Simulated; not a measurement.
Computed order of ionisation of meitnerium. At each step one electron was removed from each of the four highest sub-shells of the ion before, moves of one valence electron (up to charge 6) and the configuration listed by NIST were tried, and the lowest configuration was kept. Code: a radial shooting solver on a logarithmic mesh with Libxc functionals. Model: Dirac Kohn-Sham, BLYP, spin-unpolarised, spherical densities, finite nucleus; Fermi nuclear charge, rms radius of each element as measured or else 0.836 A^(1/3) + 0.57 fm. Sub-shells are occupied by j as written (lower j first in brackets).

[
 {"species": "Mt28+", "lowest configuration found": "[Xe] 4f14 5d10 5f(5/2: 2, 7/2: 0) 6s1", "NIST configuration": "-", "margin to the next tried (eV)": "3.508", "IE (eV)": "734.64", "NIST IE (eV)": "-", "kind": ""},
 {"species": "Mt29+", "lowest configuration found": "[Xe] 4f14 5d10 5f(5/2: 2, 7/2: 0)", "NIST configuration": "-", "margin to the next tried (eV)": "6.840", "IE (eV)": "772.55", "NIST IE (eV)": "-", "kind": ""},
 {"species": "Mt30+", "lowest configuration found": "[Xe] 4f14 5d10 5f(5/2: 1, 7/2: 0)", "NIST configuration": "-", "margin to the next tried (eV)": "186.37", "IE (eV)": "809.49", "NIST IE (eV)": "-", "kind": ""},
 {"species": "Mt31+", "lowest configuration found": "[Xe] 4f14 5d10", "NIST configuration": "same", "margin to the next tried (eV)": "187.20", "IE (eV)": "1034.9", "NIST IE (eV)": "1035", "kind": "theory"},
 {"species": "Mt32+", "lowest configuration found": "[Xe] 4f14 5d(3/2: 4, 5/2: 5)", "NIST configuration": "same", "margin to the next tried (eV)": "32.251", "IE (eV)": "1074.5", "NIST IE (eV)": "1072", "kind": "theory"},
 {"species": "Mt33+", "lowest configuration found": "[Xe] 4f14 5d(3/2: 4, 5/2: 4)", "NIST configuration": "same", "margin to the next tried (eV)": "32.792", "IE (eV)": "1114.4", "NIST IE (eV)": "1112", "kind": "theory"},
 {"species": "Mt34+", "lowest configuration found": "[Xe] 4f14 5d(3/2: 4, 5/2: 3)", "NIST configuration": "same", "margin to the next tried (eV)": "33.339", "IE (eV)": "1154.6", "NIST IE (eV)": "1154", "kind": "theory"},
 {"species": "Mt35+", "lowest configuration found": "[Xe] 4f14 5d(3/2: 4, 5/2: 2)", "NIST configuration": "same", "margin to the next tried (eV)": "33.890", "IE (eV)": "1195.2", "NIST IE (eV)": "1195", "kind": "theory"},
 {"species": "Mt36+", "lowest configuration found": "[Xe] 4f14 5d(3/2: 4, 5/2: 1)", "NIST configuration": "same", "margin to the next tried (eV)": "34.446", "IE (eV)": "1236.1", "NIST IE (eV)": "1234", "kind": "theory"},
 {"species": "Mt37+", "lowest configuration found": "[Xe] 4f14 5d(3/2: 4, 5/2: 0)", "NIST configuration": "same", "margin to the next tried (eV)": "35.007", "IE (eV)": "1313.0", "NIST IE (eV)": "1311", "kind": "theory"},
 {"species": "Mt38+", "lowest configuration found": "[Xe] 4f14 5d(3/2: 3, 5/2: 0)", "NIST configuration": "same", "margin to the next tried (eV)": "156.25", "IE (eV)": "1355.7", "NIST IE (eV)": "1352", "kind": "theory"},
 {"species": "Mt39+", "lowest configuration found": "[Xe] 4f14 5d(3/2: 2, 5/2: 0)", "NIST configuration": "same", "margin to the next tried (eV)": "156.69", "IE (eV)": "1398.8", "NIST IE (eV)": "1397", "kind": "theory"}
]

Reference values: NIST Atomic Spectra Database (exp. = measured, semi-emp. = semi-empirical, theory = theoretical value adopted there). Spin polarisation and multiplet splitting are left out, so open shells lie too high by an amount that depends on their filling.

Beside tabulated values, note that spin-unpolarised runs miss the spin-polarisation part of the exchange energy of open shells.

Time and hardware: 13 timed runs behind this took 0.16 to 0.21 s of wall time each (median 0.18 s), on one thread (processor not recorded).
